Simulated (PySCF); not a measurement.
Identify the unknown among the candidates.

All candidates are C4H12FNSi2.

| technique | computed result |
| --- | --- |
| Dipole | 2.24 D [PBE0/pcSseg-1] |
| Rotational structure | rotational constants A, B, C: 2.599, 0.874, 0.825 GHz [GFN2-xTB] |
| NMR, other nuclei | isotropic shieldings of nuclei other than C and H, by class: 200 (1 N), 386 (1 F), 313 (1 Si), 391 (1 Si) ppm [GIAO PBE0/pcSseg-1] |
| 13C NMR | chemical shifts (computed TMS as zero) by class: 57.1 (1 C), 44.7 (1 C), 36.3 (1 C), 30.4 (1 C) ppm [GIAO PBE0/pcSseg-1] |
| 1H NMR | chemical shifts (computed TMS as zero) by class: 6.19 (1 H), 4.69 (1 H), 4.58 (1 H), 2.52 (3 H), 1.84 (1 H), 1.57 (1 H), 1.38 (3 H), -0.40 (1 H) ppm [GIAO PBE0/pcSseg-1] |

The electronic properties come from PySCF, for the isolated species, density fitting. Levels stand in brackets. Isolated species at its GFN2-xTB geometry (one conformer only). GFN2-xTB frequencies show an imaginary mode (35i cm⁻¹), so this geometry is no minimum at that level. Each NMR value is the plain mean over a class of atoms that symmetry, rotation or inversion makes alike.

Problem. Which candidate is it?
A. `CN[C@@]1(C)C[Si@H](F)[SiH2]1`
B. `C=NC([SiH3])([SiH3])CCF`
C. `C=C(F)C[Si@@](C)(N)[SiH3]`

Solution. A. It is `CN[C@@]1(C)C[Si@H](F)[SiH2]1`. Numbering: `[CH3:1][NH:2][C@@:3]1([CH3:4])[CH2:5][Si@H:6]([F:7])[SiH2:8]1`. Its formula, C4H12FNSi2, gives 1 degree of unsaturation: 1 ring and 0 π bonds in the structure found. 4 carbons fall into 4 classes; from least to most shielded: ring sp3 carbon bound to nitrogen [C3] (57.1 ppm), ring sp3 carbon bound to silicon [C5] (44.7 ppm), N-methyl carbon [C1] (36.3 ppm), methyl carbon [C4] (30.4 ppm). Hydrogen classes from least to most shielded: 1 H on a fluorine-bound silicon, Si6 (6.19 ppm), 1 H on an SiH2 silicon, Si8 (4.69 ppm), 1 H on an SiH2 silicon, Si8 (4.58 ppm), 3 H on an N-methyl carbon, C1 (2.52 ppm, a mean of values up to 0.9 ppm apart in this geometry), 1 H on an sp3 carbon bound to silicon, C5 (1.84 ppm), 1 H on an sp3 carbon bound to silicon, C5 (1.57 ppm), 3 H on a methyl carbon, C4 (1.38 ppm, a mean of values up to 1.3 ppm apart in this geometry), 1 H on a secondary amine nitrogen, N2 (-0.40 ppm). The other shieldings belong to: 200 ppm, secondary amine nitrogen [N2]; 386 ppm, silicon-bound fluorine [F7]; 313 ppm, fluorine-bound silicon [Si6]; 391 ppm, SiH2 silicon [Si8]. The optimised geometry has point group C1 and is an asymmetric top.

The others, at the same levels:
- `C=C(F)C[Si@@](C)(N)[SiH3]` fails: its computed 13C shifts are 176.7 (1 C), 92.7 (1 C), 30.3 (1 C), 0.9 (1 C) ppm, 1H shifts are 4.64 (1 H), 4.31 (1 H), 3.27 (3 H), 2.09 (1 H), 1.93 (1 H), 0.32 (3 H), 0.04 (2 H) ppm and rotational constant A is 1.619 GHz (against 2.599 GHz).
- `C=NC([SiH3])([SiH3])CCF` fails: its computed 13C shifts are 146.3 (1 C), 80.9 (1 C), 51.6 (1 C), 31.5 (1 C) ppm, 1H shifts are 7.72 (1 H), 7.36 (1 H), 4.75 (2 H), 3.97 (6 H), 2.43 (2 H) ppm and rotational constant A is 1.619 GHz (against 2.599 GHz).

Each candidate is one conformer, not necessarily the lowest. The conformers computed, where there is a choice (atom-mapped SMILES and torsion angles):
- `[CH3:1][NH:2][C@@:3]1([CH3:4])[CH2:5][Si@H:6]([F:7])[SiH2:8]1`: C1–N2–C3–C4 58°
- `[CH2:1]=[C:2]([F:3])[CH2:4][Si@@:5]([CH3:6])([NH2:7])[SiH3:8]`: C1–C2–C4–Si5 -105°, C2–C4–Si5–C6 58°, H–N7–Si5–C4 56°, H–N7–Si5–C4 -167°
- `[CH2:1]=[N:2][C:3]([SiH3:4])([SiH3:5])[CH2:6][CH2:7][F:8]`: C1–N2–C3–Si4 132°, N2–C3–C6–C7 72°, C3–C6–C7–F8 -174°

Cost: 3 timed runs behind this (PBE0/pcSseg-1 NMR shielding; inputs of 20 atoms) took 45 to 69 s of wall time each, on one thread of Arm Neoverse N1 or Arm Neoverse V1. The hosts were shared with other jobs, which can slow a run.
